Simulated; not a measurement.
The geometry has D6h symmetry (within 0.05 Å) and had no frequency check at the DFT level, so a distortion to lower symmetry isn't ruled out.

Species: coronene (charge 0, multiplicity 1).

These are the program with PBE-D3(BJ)/def2-SVP values and carry that method's errors. No frequencies were computed at this level.

Input:
```yaml
crystal:
  periodic: [false, false, false]
  atoms:
    - { symbol: C, position_ang: [-3.658727, -0.680887, 0.001581] }
    - { symbol: C, position_ang: [-3.658561, 0.68186, 0.001804] }
    - { symbol: C, position_ang: [-2.4485, 1.414082, 0.001095] }
    - { symbol: C, position_ang: [-2.419022, 2.828145, 0.0013] }
    - { symbol: C, position_ang: [-1.238736, 3.509367, 0.000255] }
    - { symbol: C, position_ang: [0.00041, 2.827492, -0.000877] }
    - { symbol: C, position_ang: [1.23974, 3.508985, -0.002129] }
    - { symbol: C, position_ang: [2.419829, 2.827452, -0.002824] }
    - { symbol: C, position_ang: [2.448869, 1.413406, -0.00209] }
    - { symbol: C, position_ang: [3.658759, 0.68084, -0.001898] }
    - { symbol: C, position_ang: [3.658547, -0.681895, -0.00097] }
    - { symbol: C, position_ang: [2.448455, -1.41408, -0.000434] }
    - { symbol: C, position_ang: [2.419, -2.828108, 0.000292] }
    - { symbol: C, position_ang: [1.238715, -3.509339, 0.000739] }
    - { symbol: C, position_ang: [-0.000403, -2.827455, 0.000603] }
    - { symbol: C, position_ang: [-1.239733, -3.509005, 0.001059] }
    - { symbol: C, position_ang: [-2.419798, -2.827468, 0.001145] }
    - { symbol: C, position_ang: [-2.448852, -1.413398, 0.000931] }
    - { symbol: C, position_ang: [-1.227125, -0.708219, 0.000287] }
    - { symbol: C, position_ang: [-1.226931, 0.708605, 0.000169] }
    - { symbol: C, position_ang: [0.00021, 1.416842, -0.00072] }
    - { symbol: C, position_ang: [1.227109, 0.708255, -0.001223] }
    - { symbol: C, position_ang: [1.226907, -0.708592, -0.000581] }
    - { symbol: C, position_ang: [-0.000206, -1.41681, 0.000044] }
    - { symbol: H, position_ang: [-4.59146, -1.227469, 0.001972] }
    - { symbol: H, position_ang: [-4.591164, 1.228673, 0.002373] }
    - { symbol: H, position_ang: [-3.358828, 3.362483, 0.00255] }
    - { symbol: H, position_ang: [-1.231286, 4.590446, 0.000613] }
    - { symbol: H, position_ang: [1.232749, 4.590068, -0.002664] }
    - { symbol: H, position_ang: [3.359727, 3.361637, -0.003825] }
    - { symbol: H, position_ang: [4.59147, 1.227475, -0.002588] }
    - { symbol: H, position_ang: [4.591094, -1.228823, -0.000927] }
    - { symbol: H, position_ang: [3.358731, -3.362566, 0.000721] }
    - { symbol: H, position_ang: [1.231396, -4.590406, 0.001397] }
    - { symbol: H, position_ang: [-1.232649, -4.590079, 0.001329] }
    - { symbol: H, position_ang: [-3.359735, -3.361615, 0.001493] }
basis:
  gaussian: { orbitals: def2-svp }
hamiltonian:
  xc: pbe
  dispersion: d3bj
relax:
  max_steps: 150
  f_tol: 0.02
scf:
  lower_state_search: "off"
```

Output:

```
Functional definition: PBE
these checks for a lower state are left out or cut short: stability, starts, cluster_reference, orbital_swaps, neighbouring_geometries, increment
4488 factors; their error is unknown
mean field evaluation 1: about -25010.9254 eV, gradient 9.4e1 eV
mean field evaluation 2: about -25005.0104 eV, gradient 1.1e2 eV
mean field evaluation 4: about -25036.8446 eV, gradient 1.1e1 eV
mean field evaluation 8: about -25037.1953 eV, gradient 1.0e-1 eV
mean field evaluation 16: about -25036.8695 eV, gradient 1.7e-3 eV
mean field -25036.86946824 eV, -920.0879823581 hartree, gradient 7.7e-6 eV, S^2 0.000000; 0 other end points of the search recorded, 0 dependent functions left out
reference -25036.86951878 eV, -920.0879842153 hartree; 78, 78 occupied and 318, 318 virtual orbitals, 4488 factors
relax step   1: F+E_penalty+E_count = -25038.53494730 eV  Δ(F+E_penalty+E_count) = +0.000e0 eV  max|allowed force component| = 7.188e-1 eV/Å  Δτ_max = 0.0000 Å  (22 SCF iters, accepted)
these checks for a lower state are left out or cut short: stability, starts, cluster_reference, orbital_swaps, neighbouring_geometries, increment
4488 factors; their error is unknown
mean field evaluation 32: about -25037.1642 eV, gradient 4.5e-3 eV
mean field -25037.16418437 eV, -920.0988129760 hartree, gradient 2.7e-6 eV, S^2 0.000000; 0 other end points of the search recorded, 0 dependent functions left out
reference -25037.16423567 eV, -920.0988148614 hartree; 78, 78 occupied and 318, 318 virtual orbitals, 4488 factors
relax step   2: F+E_penalty+E_count = -25038.81895542 eV  Δ(F+E_penalty+E_count) = -2.840e-1 eV  max|allowed force component| = 1.881e-1 eV/Å  Δτ_max = 0.0469 Å  (21 SCF iters, accepted)
these checks for a lower state are left out or cut short: stability, starts, cluster_reference, orbital_swaps, neighbouring_geometries, increment
4488 factors; their error is unknown
mean field -25037.19184725 eV, -920.0998295684 hartree, gradient 2.7e-6 eV, S^2 0.000000; 0 other end points of the search recorded, 0 dependent functions left out
reference -25037.19189886 eV, -920.0998314649 hartree; 78, 78 occupied and 318, 318 virtual orbitals, 4488 factors
relax step   3: F+E_penalty+E_count = -25038.84181674 eV  Δ(F+E_penalty+E_count) = -2.286e-2 eV  max|allowed force component| = 1.652e-2 eV/Å  Δτ_max = 0.0181 Å  (21 SCF iters, accepted)
Total energy: -25038.84186835 eV, -920.1604667252 hartree
Atom 0 at    -3.702425    -0.690855     0.001858 Å, force    -0.001759    -0.002361    -0.000106 eV/Å
Atom 1 at    -3.702228     0.691899     0.001670 Å, force    -0.001797     0.002325    -0.000598 eV/Å
Atom 2 at    -2.480388     1.432511     0.000906 Å, force     0.007385    -0.004306    -0.000239 eV/Å
Atom 3 at    -2.449508     2.860949     0.000578 Å, force    -0.002915     0.000330     0.000657 eV/Å
Atom 4 at    -1.251911     3.552154    -0.000266 Å, force     0.001174     0.002726     0.000986 eV/Å
Atom 5 at     0.000403     2.864315    -0.000762 Å, force    -0.000043    -0.008480    -0.000529 eV/Å
Atom 6 at     1.252910     3.551798    -0.001656 Å, force    -0.001106     0.002622    -0.000590 eV/Å
Atom 7 at     2.450311     2.860252    -0.002138 Å, force     0.002926     0.000412     0.000243 eV/Å
Atom 8 at     2.480794     1.431806    -0.001652 Å, force    -0.007454    -0.004268     0.000680 eV/Å
Atom 9 at     3.702427     0.690850    -0.001886 Å, force     0.001785     0.002353    -0.000674 eV/Å
Atom 10 at     3.702234    -0.691903    -0.001359 Å, force     0.001678    -0.002392    -0.001044 eV/Å
Atom 11 at     2.480390    -1.432516    -0.000660 Å, force    -0.007382     0.004405     0.000078 eV/Å
Atom 12 at     2.449507    -2.860953    -0.000246 Å, force     0.002964    -0.000327     0.000883 eV/Å
Atom 13 at     1.251911    -3.552157     0.000427 Å, force    -0.001148    -0.002803     0.000407 eV/Å
Atom 14 at    -0.000404    -2.864323     0.000731 Å, force    -0.000021     0.008527    -0.000391 eV/Å
Atom 15 at    -1.252913    -3.551806     0.001369 Å, force     0.001156    -0.002714    -0.000180 eV/Å
Atom 16 at    -2.450315    -2.860261     0.001672 Å, force    -0.002902    -0.000329     0.000031 eV/Å
Atom 17 at    -2.480794    -1.431815     0.001410 Å, force     0.007452     0.004343     0.000262 eV/Å
Atom 18 at    -1.240470    -0.715950     0.000721 Å, force    -0.014328    -0.008309    -0.000065 eV/Å
Atom 19 at    -1.240269     0.716294     0.000405 Å, force    -0.014280     0.008283    -0.000019 eV/Å
Atom 20 at     0.000201     1.432241    -0.000408 Å, force     0.000070     0.016520     0.000286 eV/Å
Atom 21 at     1.240472     0.715942    -0.000795 Å, force     0.014257     0.008278    -0.000241 eV/Å
Atom 22 at     1.240270    -0.716301    -0.000366 Å, force     0.014301    -0.008319    -0.000028 eV/Å
Atom 23 at    -0.000201    -1.432250     0.000343 Å, force    -0.000023    -0.016452     0.000188 eV/Å
Atom 24 at    -4.653799    -1.245455     0.002314 Å, force     0.001395     0.004018     0.000134 eV/Å
Atom 25 at    -4.653446     1.246769     0.001907 Å, force     0.001410    -0.004026     0.000296 eV/Å
Atom 26 at    -3.405501     3.407548     0.001241 Å, force     0.004238     0.000811    -0.000498 eV/Å
Atom 27 at    -1.246988     4.653366    -0.000272 Å, force    -0.002854    -0.003255    -0.000498 eV/Å
Atom 28 at     1.248304     4.653009    -0.002124 Å, force     0.002840    -0.003189     0.000315 eV/Å
Atom 29 at     3.406452     3.406588    -0.002852 Å, force    -0.004181     0.000804    -0.000007 eV/Å
Atom 30 at     4.653798     1.245457    -0.002693 Å, force    -0.001404    -0.004049     0.000370 eV/Å
Atom 31 at     4.653448    -1.246778    -0.001803 Å, force    -0.001388     0.004048     0.000510 eV/Å
Atom 32 at     3.405499    -3.407552    -0.000207 Å, force    -0.004224    -0.000834    -0.000515 eV/Å
Atom 33 at     1.246996    -4.653368     0.000909 Å, force     0.002829     0.003225    -0.000289 eV/Å
Atom 34 at    -1.248304    -4.653018     0.001551 Å, force    -0.002850     0.003232     0.000138 eV/Å
Atom 35 at    -3.406461    -3.406588     0.002137 Å, force     0.004199    -0.000849     0.000046 eV/Å
Dipole moment:    -0.000000     0.000002     0.000009 e Å
Checks for a lower state left out: stability, starts, cluster_reference, orbital_swaps, neighbouring_geometries, increment
```

Cost: around 60 core-seconds (rough).
